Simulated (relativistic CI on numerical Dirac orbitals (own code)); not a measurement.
Computed by Dirac-Coulomb-Breit CI, orbitals from a KLI potential per configuration, QED by a radiative potential, unscaled Slater integrals (own radial code, finite nucleus).

Configurations in the expansion (outside the closed core [Ne]): 3s²3p⁶, 3s²3p⁵3d, 3s3p⁶3d, 3s²3p⁵4s, 3s²3p⁵4p, 3s²3p⁵4d, 3s²3p⁵4f, 3s3p⁶4s, 3p⁶3d4p, 3s3p⁶4p, 3s3p⁶4d, 3s3p⁶4f, 3s²3p⁵5s, 3s²3p⁵5p, 3s²3p⁵5d, 3s²3p⁵5f, 3s²3p⁵5g, 3s3p⁶5s, 3s3p⁶5p, 3s²3p⁵6s, 3s3p⁶5d, 3s²3p⁵6p, 3p⁶3d², 3p⁵3d³, 3p⁵3d²4s, 3p⁵3d²4p, 3p⁵3d²4d, 3p⁵3d²4f, 3p⁶3d4s, 3p⁵3d4s², 3p⁵3d4s4p, 3p⁵3d4s4d, 3p⁵3d4s4f. Double excitations out of closed p, d and f shells are left out; levels of such configurations are missing from the list, as are those of other unlisted configurations, and high levels can miss mixing partners. These lack a partner that the ground configuration has and come out too high: 3s²3p⁵5s, 3s²3p⁵5p, 3s²3p⁵5d, 3s²3p⁵5f, 3s²3p⁵5g.

At this charge energies of transitions that change n are usually good to better than 1 %, and those within a shell (Δn = 0) to a few per cent.

Outline of the computed level scheme of Ac LXXII. Lowest level of each configuration: 3s²3p⁶ ¹S0 at 0.00 eV; 3s²3p⁵3d ³P°0 at 302.48 eV; 3s3p⁶3d ³D1 at 1468.22 eV; 3p⁶3d² ³F2 at 2957.34 eV; 3p⁵3d³ ³D°2 at 3265.08 eV.

Some strong electric-dipole decays among the lowest 45 levels: 3s3p⁶3d ³D2 → 3s²3p⁵3d ³F°3 (1.6e+13 s⁻¹); 3s²3p⁵3d ³D°1 → 3s²3p⁶ ¹S0 (1.6e+13 s⁻¹); 3s3p⁶3d ³D3 → 3s²3p⁵3d ³F°4 (1.5e+13 s⁻¹); 3s3p⁶3d ³D1 → 3s²3p⁵3d ³D°2 (9.6e+12 s⁻¹); 3s3p⁶3d ³D1 → 3s²3p⁵3d ³P°1 (9.4e+12 s⁻¹); 3s3p⁶3d ¹D2 → 3s²3p⁵3d ¹D°2 (9.2e+12 s⁻¹); 3s3p⁶3d ³D3 → 3s²3p⁵3d ³D°3 (6.2e+12 s⁻¹); 3s3p⁶3d ³D2 → 3s²3p⁵3d ³D°2 (5.7e+12 s⁻¹).

LS names give the leading component of a level, which can be under half, so a name can repeat, a term be missing and a line seem to break the LS rules.

Cost: the calculation behind this needed 3.3 s (wall time) on one thread of Arm Neoverse V2. The host was shared, so the time is rough.
